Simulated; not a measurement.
The curium anion Cm- inside a hard spherical wall (all orbitals vanish at R), configuration held at [Rn] 5f7 6d2 7s2 and not refilled when levels cross. Calculated with a radial shooting solver on a logarithmic mesh with Libxc functionals: scalar-relativistic Kohn-Sham, LDA (Slater exchange, VWN5 correlation), spin-polarised, spherical densities, point nucleus; open shells are filled with parallel spins first (spin-orbit coupling, left out, can overturn this in heavy ions). Eigenvalues in eV for spin up, with the zero of energy where the potential of the charges vanishes at infinity; a dash marks a level that is unbound or too diffuse for the functional's potential to be trusted. A positive occupied level is held by the wall or, in an anion where self-interaction has pushed it up, behind a barrier. The pressure on the wall is -dE/dV.

R (bohr) = 20: E (hartree) -31210.6779; kinetic (hartree) 37484.290; e(6p) -22.155; e(5f) -3.244; e(7s) -0.839; e(7p, empty) 1.621; e(6d) 1.729; e(7d, empty) 2.320; pressure (GPa) 0.00247
R (bohr) = 15: E (hartree) -31210.6752; kinetic (hartree) 37484.284; e(6p) -21.705; e(5f) -2.792; e(7s) -0.519; e(7p, empty) 2.067; e(6d) 2.097; e(7d, empty) 3.563; pressure (GPa) 0.00912
R (bohr) = 8: E (hartree) -31210.6220; kinetic (hartree) 37484.503; e(6p) -19.432; e(5f) -0.498; e(7s) 1.159; e(7p, empty) 4.846; e(6d) 4.068; e(7d, empty) 10.552; pressure (GPa) 1.28
R (bohr) = 7: E (hartree) -31210.5696; kinetic (hartree) 37484.714; e(6p) -18.293; e(5f) 0.666; e(7s) 2.192; e(7p, empty) 6.532; e(6d) 5.136; e(7d, empty) 14.056; pressure (GPa) 3.59
R (bohr) = 5: E (hartree) -31210.1571; kinetic (hartree) 37486.252; e(6p) -13.760; e(5f) 5.477; e(7s) 8.119; e(7p, empty) 16.013; e(6d) 10.110; e(7d, empty) 30.813; pressure (GPa) 44.1
R (bohr) = 3: E (hartree) -31205.2479; kinetic (hartree) 37505.416; e(6p) 6.022; e(5f) 27.447; e(7s) 53.426; e(7p, empty) 78.898; e(6d) 37.385; e(7d, empty) 116.38; pressure (GPa) 2190
R (bohr) = 2: E (hartree) -31176.2028; kinetic (hartree) 37607.361; e(6p) 76.957; e(5f) 87.210; e(7s) 228.98; e(7p, empty) 287.82; e(6d) 135.02; e(7d, empty) 359.88; pressure (GPa) 44400
R (bohr) = 1.5: E (hartree) -31092.2906; kinetic (hartree) 37876.191; e(6p) 249.38; e(5f) 192.36; e(7s) 592.31; e(7p, empty) 693.58; e(6d) 347.57; e(7d, empty) 798.42; pressure (GPa) 342000

Run times: 8 timed runs behind this needed 0.45 to 0.66 s of wall time each (median 0.48 s), on one thread of Arm Neoverse N1. The hosts were shared with other jobs.
